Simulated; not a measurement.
Abridged output of a molecular run:

```
Functional definition: HF
1134 factors; integrals over basis functions are off by at most 6.9e-4 eV
mean field evaluation 1: about -18458.9679 eV, gradient 5.5e1 eV
mean field evaluation 2: about -18459.1526 eV, gradient 5.5e1 eV
mean field evaluation 4: about -18464.4958 eV, gradient 3.6e0 eV
mean field evaluation 8: about -18464.5528 eV, gradient 4.9e-1 eV
mean field -18464.55358643 eV, -678.5598285772 hartree, gradient 2.9e-6 eV, S^2 0.000000; 0 other end points of the search recorded, 0 dependent functions left out
10 core orbitals not correlated: weight in the atoms' cores, before any rotation towards them, 1.000 or more for the frozen orbitals, at most 0.000 for the correlated occupied ones
reference -18464.55358643 eV, -678.5598285772 hartree; 25, 25 occupied and 75, 75 virtual orbitals, 1134 factors
second order -30.52837970 eV of doubles, -0.00000000 eV of singles
cycle   1  -29.53783730 eV  change    9.9e-1 eV  update   1.6e-1
cycle   2  -30.34972498 eV  change   -8.1e-1 eV  update   5.1e-2
cycle   3  -30.55685136 eV  change   -2.1e-1 eV  update   2.3e-2
cycle   4  -30.54570983 eV  change    1.1e-2 eV  update   4.9e-3
cycle   5  -30.53771217 eV  change    8.0e-3 eV  update   1.7e-3
cycle   6  -30.53807555 eV  change   -3.6e-4 eV  update   5.4e-4
cycle   7  -30.53810234 eV  change   -2.7e-5 eV  update   1.7e-4
cycle   8  -30.53797394 eV  change    1.3e-4 eV  update   7.0e-5
cycle   9  -30.53794453 eV  change    2.9e-5 eV  update   2.6e-5
perturbative correction -0.83824750 eV, -0.0308050274 hartree
Total energy: -18495.92977846 eV, -679.7128823668 hartree
```

Its atoms:

```xyz
7

O    -2.7434   -0.7277   -1.1003
C    -1.6666   -0.3205   -0.9810
N    -0.5466    0.1381   -0.9468
Sn    0.8651    0.2032    0.4146
F     1.4879   -1.5142    0.8696
F     0.2842    1.0380    1.9992
F     2.3195    1.1831   -0.2554
```

Question: Which basis set was used?
A. def2-TZVPPD
B. def2-SVP
C. def2-QZVPP
D. cc-pV(T+d)Z

Answer: B. It gives 110 functions.

Question: Write the keys of the input that set method, charge and spin (a neutral closed shell needs none for the last two).

Answer: 
```yaml
correlation: {method: ccsd_t}
```

Wall-clock times of runs on this molecule (7 atoms): CCSD(T)/def2-SVP single point, 13 s; CCSD(T)/def2-TZVPP single point, 5.9 min. They ran on 4 threads of Arm Neoverse V2. The hosts were shared with other jobs. The program was a development build.
